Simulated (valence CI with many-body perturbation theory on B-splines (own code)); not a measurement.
Results of a calculation; reference values are marked as such.
# Hyperfine factors and g values of Th8+

Level of theory: valence CI with perturbative core correlation (CI+MBPT): four valence electrons over a frozen Dirac-Fock core [Xe] 4f14 5d10, radial functions for each j: 8 s, 8 p, 9 d, 9 f, 6 g, 3 h, 2 i, with the one-electron correlation potential Σ1 (screened to all orders), the two-electron term Σ2, the three-electron term Σ3, Breit, model QED; selected single and double excitations, second order for the rest, scaled by the run's own slope (own B-spline code, finite nucleus).

No measured levels were compared; by estimate levels hold to about 250 cm⁻¹ or 0.2 % of their energy and the worst to 1 %, as in measured heavy ions of charge 2 to 7; those with d or f electrons hold less well. Core correlation moves these levels by up to 16000 cm⁻¹, and in measured spectra 5 to 20 % of such shifts remained as error; rates that hang on mixing are uncertain with them.

A/g_I is the dipole constant over the nuclear g factor μ/I (μ in nuclear magnetons, uniformly magnetised nucleus), B/Q the quadrupole constant per barn. Both hold the static response of the core; the bare values leave it out. Large factors of s and p1/2 electrons are usually good to 5 to 10 %; those of open d and f shells near neutrality can be off by tens of per cent, and small factors of p3/2, d and f electrons come from cancelling terms and can be off by a factor of two or in sign, in half-filled shells by more. B is blank for J = 1/2, where it vanishes, and for nearly pure S terms. Energies count from the lowest level. Levels with J = 0 are left out.

Levels are named by their leading jj configuration (3d3/2^4 stands for four electrons in 3d with j = 3/2), which in mixed levels can hold well under half, so a name can repeat and another be missing. Letters in brackets count levels of one name in rising energy.

```csv
Level,E (eV),g,A/g_I (MHz),A/g_I bare,B/Q (MHz/b),B/Q bare
(6s^2 6p1/2 6p3/2) J=1,9.169,1.501,-10900,-10800,5060,4460
(6s^2 6p1/2 6p3/2) J=2,10.010,1.195,18200,16600,7320,6430
(6s^2 6p3/2^2) J=2,19.840,1.294,3330,2750,1920,1720
(5f5/2 6s^2 6p1/2) J=3,21.736,0.831,10500,9940,601,191
(5f7/2 6s^2 6p1/2) J=3,22.948,1.179,-6990,-6210,-254,-689
(5f5/2 6s^2 6p1/2) J=2,23.034,0.859,-8370,-7540,58.6,-195
(5f7/2 6s^2 6p1/2) J=4,23.253,1.097,7730,7420,-962,-1370
(6s 6p1/2^2 6p3/2) J=2,27.217,1.646,55500,51000,7080,6200
(6s 6p1/2^2 6p3/2) J=1,30.021,0.982,-44600,-41700,7980,7110
(5f5/2 6s^2 6p3/2) J=3,31.738,0.961,1300,1210,-1020,-1090
(5f5/2 6s^2 6p3/2) J=4,32.309,1.156,1300,1350,3970,3220
(5f5/2 6s^2 6p3/2) J=2,32.655,0.958,470,575,-5120,-4570
(5f7/2 6s^2 6p3/2) J=5,32.835,1.200,1390,1350,11500,9630
(5f7/2 6s^2 6p3/2) J=3,32.961,1.193,332,568,-5580,-5160
(5f5/2 6s^2 6p3/2) J=1,33.155,0.498,-2230,-1430,1360,1100
(5f7/2 6s^2 6p3/2) J=4,33.813,1.047,1450,1360,6540,5420
(5f7/2 6s^2 6p3/2) J=2,34.678,1.026,-1250,-642,3890,3150
(6s^2 6p1/2 6d3/2) J=2,35.310,1.071,18200,16700,2300,1770
(6s 6p1/2 6p3/2^2) J=2 [a],35.381,1.213,27700,25600,3420,2910
(6s 6p1/2 6p3/2^2) J=3,36.840,1.283,36600,33800,-2730,-2590
(6s^2 6p1/2 6d3/2) J=1,37.898,0.925,-17800,-16900,-543,-615
(6s^2 6p1/2 6d5/2) J=3,38.677,1.150,21900,20400,2040,1500
(6s^2 6p1/2 6d5/2) J=2,38.802,1.088,-14000,-13100,326,48.2
(5f5/2 6s 6p1/2^2) J=2,39.790,0.799,-18900,-17400,677,302
(6s 6p1/2 6p3/2^2) J=1 [a],40.241,1.222,35000,32400,-8540,-7590
(5f5/2 6s 6p1/2^2) J=3,40.427,1.109,19700,18500,1160,708
(5f7/2 6s 6p1/2^2) J=4,40.776,1.299,24700,23100,-1830,-2170
(6s 6p1/2 6p3/2^2) J=2 [b],40.980,1.048,-1180,-1290,-1320,-1300
(6s 6p1/2 6p3/2^2) J=1 [b],41.268,1.396,34100,31200,2920,2530
(5f7/2 6s 6p1/2^2) J=3,42.244,0.984,-10200,-9240,-2170,-2370
(5f5/2^2 6s^2) J=4,45.009,0.812,360,448,1280,815
(5f5/2 5f7/2 6s^2) J=5,45.552,1.033,355,566,1440,845
(5f5/2^2 6s^2) J=2,45.674,0.687,416,236,-434,-279
(5f5/2 5f7/2 6s^2) J=3,46.065,1.083,358,579,-369,-267
(5f7/2^2 6s^2) J=6,46.072,1.163,345,650,1700,942
(5f5/2 5f7/2 6s^2) J=4,46.129,1.129,336,686,63.4,-24.7
(6s^2 6p3/2 6d3/2) J=2,46.736,1.056,4080,3560,-4230,-3930
```

Take the isotope of mass number 229, with I = 5/2, μ = 0.46 μN and Q = 3.11 b. What is the hyperfine structure of (6s^2 6p1/2 6p3/2) J=1?

From the table A = -2010 MHz, B = 15700 MHz. Shifts from the centre of gravity in MHz: F = 3/2: 18000, F = 5/2: -10600, F = 7/2: -1100.

The run behind this took 7.9 min (wall time) on one thread of Intel Xeon at 2.3 GHz. The host was shared with other jobs.
